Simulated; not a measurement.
Values are calculated unless marked as measured or tabulated.
Species: Cm95+. Configuration: 1s1. Code: a radial shooting solver on a logarithmic mesh with Libxc functionals. Model: Dirac Kohn-Sham, relativistic LDA (MacDonald-Vosko exchange, VWN5 correlation), spin-unpolarised, spherical densities, finite nucleus; Fermi nuclear charge, rms radius 5.8153 fm.

Radial electron density D(r) = 4 pi r^2 rho(r):

```
   r/bohr * D(r) (the largest magnitude, 60.1, reaches the edge; | marks zero)
0.0007532 |      *
0.0008095 |       *
0.0008699 |        *
0.0009349 |         *
 0.001005 |          *
  0.00108 |           *
  0.00117 |            *
 0.001257 |             *
 0.001351 |              *
 0.001452 |                *
  0.00156 |                 *
 0.001676 |                   *
 0.001802 |                    *
 0.001952 |                      *
 0.002097 |                        *
 0.002254 |                          *
 0.002422 |                            *
 0.002603 |                              *
 0.002797 |                                *
 0.003006 |                                  *
 0.003256 |                                    *
   0.0035 |                                       *
 0.003761 |                                         *
 0.004042 |                                           *
 0.004343 |                                             *
 0.004668 |                                               *
 0.005016 |                                                 *
 0.005434 |                                                  *
 0.005839 |                                                    *
 0.006275 |                                                     *
 0.006744 |                                                      *
 0.007247 |                                                      *
 0.007788 |                                                      *
  0.00837 |                                                      *
 0.009067 |                                                     *
 0.009744 |                                                   *
  0.01047 |                                                 *
  0.01125 |                                               *
  0.01209 |                                            *
    0.013 |                                         *
  0.01397 |                                      *
  0.01513 |                                  *
  0.01626 |                              *
  0.01747 |                           *
  0.01878 |                       *
  0.02018 |                   *
  0.02169 |                *
   0.0233 |             *
  0.02525 |          *
  0.02713 |       *
  0.02916 |     *
  0.03133 |   *
  0.03367 |  *
  0.03618 | *
  0.03889 |*
  0.04212 |*
  0.04527 |*
  0.04865 *
  0.05228 *
```

D(r) has 1 maximum, at r = 0.00748 bohr.

The calculation behind this took 0.02 s (wall time) on one thread (processor not recorded).
